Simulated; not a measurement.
Reaction (ligand exchange at a Ga–N bond): `C[N](C)[Ga]([Cl])[Cl]` + `O=C/C=C\O` → `[Cl][Ga-]1([Cl])[O]C=CC=[O+]1` + dimethylamine

Calculated with an electronic-structure code (gas phase, PBE0-D4/def2-TZVP geometries, no zero-point term in ΔE). CCSD(T)/CBS is the MP2 limit (def2-TZVPP, def2-QZVPP) plus CCSD(T) − MP2 in def2-TZVPP, frozen cores. DFT in def2-TZVPP. For Ga outer-core shells are correlated without core-valence functions, which leaves a few kJ/mol of doubt a bond. Scalar relativity is left out up to krypton. One conformer a species, not always the lowest.

```tsv
level	ΔE (eV)
B97M-V	-1.28
r2SCANh	-1.23
CCSD(T)/def2-SVP	-1.22
SCS-MP2/def2-TZVPP	-1.21
```

(1) What does CCSD(T)/CBS give? (Best estimate.)

Largest T1 diagnostic among the species: 0.018.

Answers

(1) The program gave: -1.14 eV. The listed levels differ from it by -0.14, -0.09, -0.08, -0.07 eV.

The D4 term adds −0.04 eV with B3LYP and −0.03 eV with PBE0; it sums over pairs of atoms, weighted by their polarisabilities, and B3LYP, whose exchange is more repulsive, gets the larger term. From r2SCAN to r2SCAN0 (25 % exact exchange), in def2-TZVPP and without D4, ΔE moves by −0.08 eV. At CCSD(T), def2-SVP lies −0.07 eV from the extrapolated value and def2-TZVPP −0.07 eV.

B3LYP here is the variant with VWN-RPA as its local correlation; programs differ in this.

CCSD(T)/CBS has its own doubt, a few kJ/mol and more with outer-core shells, so smaller differences from it don't rank the levels.

Wall times of runs on species here (9 to 12 atoms): PBE0-D4/def2-TZVPP single point (4 runs), 1.8 to 3.9 s each on 2 to 4 threads, plus one NVIDIA H100 GPU for one of the runs; PBE0-D4/def2-TZVP vibrational analysis (4 runs), 67 s to 3 min each on 2 to 4 threads, plus one NVIDIA H100 GPU for one of the runs. The processor was AMD EPYC 9R45 (where recorded). Some hosts and some GPUs were shared, so the times are rough. The program was a development build.
